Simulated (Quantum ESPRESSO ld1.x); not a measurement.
Q: These are the eigenvalues of the occupied orbitals of an atom or ion with whole-number occupations (Ry). Calculated with ld1.x of Quantum ESPRESSO 7.5: Dirac Kohn-Sham, revPBE, spin-unpolarised, spherical densities, point nucleus.

1s1/2: -9220.2168
2s1/2: -1749.6671
2p1/2: -1688.3435
2p3/2: -1357.7356
3s1/2: -452.4118
3p1/2: -424.6925
3p3/2: -347.8596
3d3/2: -304.8329
3d5/2: -289.5531
4s1/2: -123.4700
4p1/2: -110.8940
4p3/2: -90.5124
4d3/2: -70.7581
4d5/2: -67.0524
4f5/2: -41.0796
4f7/2: -40.0852
5s1/2: -33.9132
5p1/2: -28.8881
5p3/2: -23.7658
5d3/2: -16.3575
5d5/2: -15.5613
6s1/2: -10.2775
6p1/2: -8.5581
6p3/2: -7.3646
6d3/2: -5.0682
6d5/2: -4.9110
7s1/2: -4.2454

Which element is it, and in what charge state? The configuration may be excited. Open shells, if any, are shared by 2j + 1.

A: Z = 95, americium, charge +6: Am6+ in [Rn] 6d1 7s2. The list shows which subshells hold electrons but not how many an open one holds; the 1s level, -4610.1 hartree, gives Z - s = 96.0 by -(Z - s)^2/2, which with screening and relativity narrows Z to a few neighbours, and the depths of the outer levels then fix element, charge and occupations together.

Timing: the run behind this took 0.99 s on one thread (processor not recorded).
